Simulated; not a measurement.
Results of a calculation; reference values are marked as such.
Species: Fm II. Configuration: [Rn] 5f12 7s1.

Code: a radial shooting solver on a logarithmic mesh with Libxc functionals. Model: non-relativistic Kohn-Sham, BP86, spin-polarised, spherical densities, point nucleus; open shells are filled with parallel spins first (spin-orbit coupling, left out, can overturn this in heavy ions); relativity is left out, which matters for an element this heavy.

Energy parts (hartree):
part                       energy
total                 -31290.1746
kinetic                31284.2069
electron-nucleus      -74239.9306
Hartree                12168.0334
exchange-correlation    -502.4843

Orbitals (lengths in bohr, moments of r in powers of bohr):
orbital  occ.  eigenvalue (hartree)      <r>       <r^4>
1s up       1             -4390.305  0.01511   2.341e-07
1s down     1             -4390.305  0.01511   2.341e-07
2s up       1             -774.4112  0.06305  0.00003612
2s down     1             -774.4099  0.06305  0.00003612
2p up       3             -751.4247  0.05311  0.00002227
2p down     3             -751.4239  0.05311  0.00002227
3s up       1             -200.4740   0.1560    0.001132
3s down     1             -200.4593   0.1560    0.001132
3p up       3             -189.0091   0.1476   0.0009728
3p down     3             -188.9955   0.1476   0.0009728
3d up       5             -167.5695   0.1274   0.0006096
3d down     5             -167.5594   0.1274   0.0006096
4s up       1             -52.71615   0.3278     0.02055
4s down     1             -52.71054   0.3278     0.02055
4p up       3             -47.26160   0.3259     0.02075
4p down     3             -47.25563   0.3258     0.02074
4d up       5             -37.04397   0.3191     0.02060
4d down     5             -37.03685   0.3191     0.02059
4f up       7             -22.75985   0.3004     0.01865
4f down     7             -22.74865   0.3004     0.01863
5s up       1             -11.59085   0.6622      0.3341
5s down     1             -11.54658   0.6619      0.3335
5p up       3              -9.36582   0.6854      0.3939
5p down     3              -9.32031   0.6851      0.3933
5d up       5              -5.41268   0.7475      0.6016
5d down     5              -5.36513   0.7472      0.6017
6s up       1              -1.67410    1.519       9.746
6s down     1              -1.64663    1.524       9.866
6p up       3              -1.07604    1.724       17.28
6p down     3              -1.05303    1.728       17.36
5f up       7              -0.75613    1.021       3.314
5f down     5              -0.71125    1.027       3.443
7s up       1              -0.30719    4.112       516.0

The highest occupied level is 7s up at -8.359 eV. The electron density at the nucleus is 7.239e+05 e/bohr^3. Virial ratio -V/T = 2.00019. Summed over all electrons, <r^2> = 73.93 bohr^2, which gives a Langevin (diamagnetic) susceptibility term of -58.6 x 10^-6 cm^3/mol. The spin density at the nucleus is 11.37 e/bohr^3 (1s 0.02, 2s -0.17, 3s -0.34, 4s -0.03, 5s -1.10, 6s 1.48, 7s 11.51).

Cost: the run behind this took 0.37 s on one thread (processor not recorded).
